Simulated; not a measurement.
Q: The mean radii <r> (bohr) of the occupied orbitals of an atom or ion are listed with their occupations. Calculated with a radial shooting solver on a logarithmic mesh with Libxc functionals: Dirac Kohn-Sham, BLYP, spin-unpolarised, spherical densities, point nucleus.

orbital  occ.      <r>
1s1/2       1  0.01515
2s1/2       1  0.06057
2p1/2       1  0.04892

Name the element and its charge. Open shells, if any, fill j = l - 1/2 first.

A: Z = 85, astatine, charge +82: At82+ in 1s1 2s1 2p1. The 1s radius gives Z: for a bare nucleus <r> = (2 gamma + 1)/(2Z) with gamma = sqrt(1 - (Z/c)^2), 0.01511 bohr for Z = 85, and screening makes it slightly larger (0.01515 here). The occupations add up to 3, and the charge is Z minus that.

The calculation behind this took 0.04 s of wall time on one thread (processor not recorded).
